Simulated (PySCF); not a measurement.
Precursor series Y CH3-Br. Isolated molecules, 0 K electronic values unless said otherwise. One relaxed conformer stands for each flexible species; it need not be the lowest.

The numbers are results of TPSSh-D3(BJ)/def2-TZVP // PBE-D3(BJ)/def2-SVP (PySCF), not measurements. 

```json
[
 {"species": "0 of 3 CH3 replaced by Br ([Y(CH3)3])", "mean distance from the central atom to its bonded neighbours (Å)": "2.334", "HOMO (eV)": "-5.67"},
 {"species": "1 of 3 CH3 replaced by Br", "mean distance from the central atom to its bonded neighbours (Å)": "2.420", "HOMO (eV)": "-6.15"},
 {"species": "2 of 3 CH3 replaced by Br", "mean distance from the central atom to its bonded neighbours (Å)": "[?]", "HOMO (eV)": "[?]"},
 {"species": "3 of 3 CH3 replaced by Br ([Y(Br)3])", "mean distance from the central atom to its bonded neighbours (Å)": "2.595", "HOMO (eV)": "-7.86"}
]
```

**Question.** What belongs in the gaps?

**Answer.** 
- 2 of 3 CH3 replaced by Br, mean distance from the central atom to its bonded neighbours (Å): 2.509
- 2 of 3 CH3 replaced by Br, HOMO (eV): -6.71
